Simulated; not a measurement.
Program: an electronic-structure code.

Input file:

```yaml
crystal:
  lattice:
    - [7.647167, 0.0, 0.0]
    - [0.0, 7.647167, 0.0]
    - [0.0, 0.0, 7.647167]
  atoms:
    - { symbol: O, position: [0.8146894, 0.91314216, 0.35407675] }
    - { symbol: H, position: [0.7242056, 0.88418871, 0.26862127] }
    - { symbol: H, position: [0.74700199, 0.8983975, 0.46842884] }
    - { symbol: O, position: [0.43065619, 0.1950156, 0.49320707] }
    - { symbol: H, position: [0.54209862, 0.25378071, 0.47783814] }
    - { symbol: H, position: [0.41966471, 0.12996894, 0.38361394] }
    - { symbol: O, position: [0.04503336, 0.46531331, 1.00618967] }
    - { symbol: H, position: [0.14292049, 0.54773983, 0.96811401] }
    - { symbol: H, position: [0.10799949, 0.36036005, 0.98373894] }
    - { symbol: O, position: [0.0496885, 0.54975784, 0.34728232] }
    - { symbol: H, position: [0.17602301, 0.53371987, 0.34120464] }
    - { symbol: H, position: [0.02209664, 0.51657049, 0.22065968] }
    - { symbol: O, position: [0.66573563, 0.8980141, 0.67793258] }
    - { symbol: H, position: [0.58544775, 0.84846408, 0.76030359] }
    - { symbol: H, position: [0.59893423, 0.99572116, 0.64468866] }
    - { symbol: O, position: [0.52433261, 0.37228116, 0.97649202] }
    - { symbol: H, position: [0.46786223, 0.48212705, 0.94481606] }
    - { symbol: H, position: [0.61478738, 0.36494414, 0.88958269] }
    - { symbol: O, position: [0.39528641, 0.53941806, 0.28047675] }
    - { symbol: H, position: [0.41139511, 0.61519221, 0.18170469] }
    - { symbol: H, position: [0.4436698, 0.43039691, 0.2369749] }
    - { symbol: O, position: [0.46909556, 0.05513268, 0.14574729] }
    - { symbol: H, position: [0.37288491, -0.01515249, 0.09444634] }
    - { symbol: H, position: [0.47519085, 0.16689788, 0.08222547] }
    - { symbol: O, position: [0.10052027, 0.96175255, 0.56460401] }
    - { symbol: H, position: [0.04928093, 0.89984541, 0.663734] }
    - { symbol: H, position: [0.22739965, 0.96436429, 0.59352579] }
    - { symbol: O, position: [0.70067827, 0.46495514, 0.5168252] }
    - { symbol: H, position: [0.64412534, 0.54759412, 0.43071018] }
    - { symbol: H, position: [0.83087166, 0.49096845, 0.50546843] }
    - { symbol: Li, position: [0.04070065, 0.80391383, 0.38124526] }
    - { symbol: Cl, position: [0.34926814, 0.72062025, 0.89498551] }
basis:
  ecutwfc: 420.0
kpoints:
  mp_grid: { grid: [1, 1, 1] }
hamiltonian:
  xc: pbe
  dispersion: d3bj
scf:
  occupations: { method: fermi_dirac, width: 0.02 }
  lower_state_search: "off"
  max_iter: 62
md:
  timestep: 0.75
  n_steps: 25
  ensemble: nvt_langevin
  temperature: 300.0
  initial_velocities: maxwell_boltzmann
  seed: 65703
  friction: 0.005
  masses: [{ species: O, mass: 0.0 }]
```

Run as:

```bash
$ dft run input.yaml --threads 1 --pin off --max-ram 3072MiB --backend cpu --events-out ev --progress --plain --runs-dir out
```

Problem. What does the program answer?

Solution. The program refused the input.

```
Error: invalid value for `md.masses[].mass`: must be finite and > 0; got 0 u
```

Run time: the PBE-D3(BJ) dynamics run behind this (32 atoms in its input) lasted 0.02 s of wall time on one thread of Arm Neoverse V1. The host was shared with other jobs. The program was a development build.
